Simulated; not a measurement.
Results of a calculation; reference values are marked as such.
Species: Rb2+. Configuration: [Ar] 3d10 4s2 4p5 (the NIST ground configuration).

Level of theory: scalar-relativistic Kohn-Sham, r2SCAN, spin-unpolarised, spherical densities, finite nucleus; meta-GGA in the generalised Kohn-Sham scheme; Fermi nuclear charge, rms radius 4.2036 fm (a radial shooting solver on a logarithmic mesh with Libxc functionals).

Energy parts (hartree):
| part | energy |
|---|---|
| total | -2980.49909 |
| kinetic | 3052.64611 |
| electron-nucleus | -7157.77061 |
| Hartree | 1225.14999 |
| exchange-correlation | -100.52458 |

Orbitals (lengths in bohr, moments of r in powers of bohr; <r^-3> diverges for s and p1/2; r(90%) holds 90 % of the orbital's charge):
| orbital | occ. | eigenvalue (hartree) | <r^4> | r(90%) | <r^-3> | <r> |
|---|---|---|---|---|---|---|
| 1s | 2 | -554.5950 | 0.00001237 | 0.0721 | - | 0.04030 |
| 2s | 2 | -75.10323 | 0.002398 | 0.275 | - | 0.1777 |
| 2p | 6 | -66.57961 | 0.001735 | 0.253 | 1644 | 0.1551 |
| 3s | 2 | -11.94096 | 0.1396 | 0.756 | - | 0.5092 |
| 3p | 6 | -9.17489 | 0.1639 | 0.787 | 249.6 | 0.5178 |
| 3d | 10 | -4.61818 | 0.2361 | 0.853 | 30.86 | 0.5246 |
| 4s | 2 | -1.89071 | 8.245 | 2.10 | - | 1.429 |
| 4p | 5 | -1.25816 | 14.87 | 2.43 | 26.58 | 1.633 |

The highest occupied level is 4p at -34.236 eV. The density falls to 0.001 e/bohr^3 at r = 3.39 bohr. For comparison, the ionisation energy in NIST's Atomic Spectra Database is 39.247 eV (semi-empirical). In exact Kohn-Sham theory the highest level is minus the ionisation energy, but local and semilocal functionals leave it too shallow, through self-interaction and a potential that decays too fast; potentials with the right tail come closer. Summed over all electrons, <r^2> = 26.00 bohr^2, which gives a Langevin (diamagnetic) susceptibility term of -20.6 x 10^-6 cm^3/mol. The electron density at the nucleus is 5.576e+04 e/bohr^3 (large components only).

Beside tabulated values, note that spin-unpolarised runs miss the spin-polarisation part of the exchange energy of open shells.

Time and hardware: the calculation behind this needed 0.11 s of wall time on one thread (processor not recorded).
